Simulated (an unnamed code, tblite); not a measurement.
Removing and adding an electron: RhPh(CO)4 (C10H5O4Rh). Charge 0, multiplicity 1. Geometry: r2SCAN-D4/def2-SVP. The unnamed code, gas phase; energy differences of separate SCF runs; the oxidised species was run as a doublet alone; the reduced species was run as a doublet alone.

```xyz
20

Rh   -1.5778   -0.8194   -0.6665
C     0.1801    0.1092    0.0915
C     1.1300   -0.6439    0.8024
C     2.3039   -0.0507    1.2820
C     2.5592    1.3023    1.0490
C     1.6335    2.0541    0.3223
C     0.4582    1.4635   -0.1576
H     0.9729   -1.7109    0.9836
H     3.0236   -0.6602    1.8373
H     3.4773    1.7649    1.4224
H     1.8227    3.1126    0.1174
H    -0.2323    2.0788   -0.7402
C    -3.0764   -1.7488   -1.4883
O    -3.9353   -2.3088   -1.9947
C    -2.4935    0.8945   -0.5277
O    -3.0281    1.9004   -0.4021
C    -1.6625   -1.7977    1.0156
O    -1.7058   -2.3233    2.0332
C    -0.3191   -1.2107   -2.0849
O     0.4694   -1.4058   -2.8947
```

In the def2 sets Rh takes a core potential; there is no spin–orbit coupling. The xTB rows come from tblite. HOMO above LUMO, or a gap near zero within one spin, warns that the state may not be the lowest or that an electron is smeared out.

| level | −HOMO (eV) | vertical IE (eV) | −LUMO (eV) | vertical EA (eV) | HOMO–LUMO gap (eV) | IE − EA (eV) | remarks |
| --- | --- | --- | --- | --- | --- | --- | --- |
| GFN1-xTB | 12.19 | 14.57 | 9.03 | 6.56 | 3.16 | 8.01 | – |
| GFN2-xTB | 10.74 | 13.02 | 7.98 | 5.49 | 2.77 | 7.53 | – |
| PBE-D4/def2-TZVP | 6.04 | 8.33 | 2.25 | 0.04 | 3.79 | 8.29 | HOMO above zero (-1 doublet), gap within one spin near zero (+1 doublet), gap within one spin near zero (-1 doublet), restricted SCF unstable in HF (singlet) |
| r2SCAN-D4/def2-TZVP | 6.22 | 8.39 | 2.07 | -0.07 | 4.15 | 8.45 | HOMO above zero (-1 doublet), restricted SCF unstable in HF (singlet) |
| PBE0-D4/def2-TZVP | 6.99 | 8.50 | 1.17 | -0.31 | 5.82 | 8.81 | HOMO above zero (-1 doublet), restricted SCF unstable in HF (singlet) |

   A HOMO above zero means that the electron is unbound at that level or that self-interaction error raises the level; the energy of removing that electron tells which. Raw xTB energy differences between charge states are shifted by several eV; the methods need an empirical correction for them. Sets without diffuse functions give affinities that are too small. A negative affinity means that the extra electron isn't bound; its size then hangs on the basis.

Wall-clock times with 20 atoms in the input: PBE-D4/def2-TZVP single point in the unnamed code (3 runs), 9.5 to 62 s each on 4 threads; r2SCAN-D4/def2-TZVP single point in the unnamed code (3 runs), 19 s to 2 min each on 4 threads; PBE0-D4/def2-TZVP single point in the unnamed code (3 runs), 25 s to 4.3 min each on 4 threads. They ran on Intel Xeon 6975P-C. The hosts were shared, so the times are rough. The unnamed code was a development build.
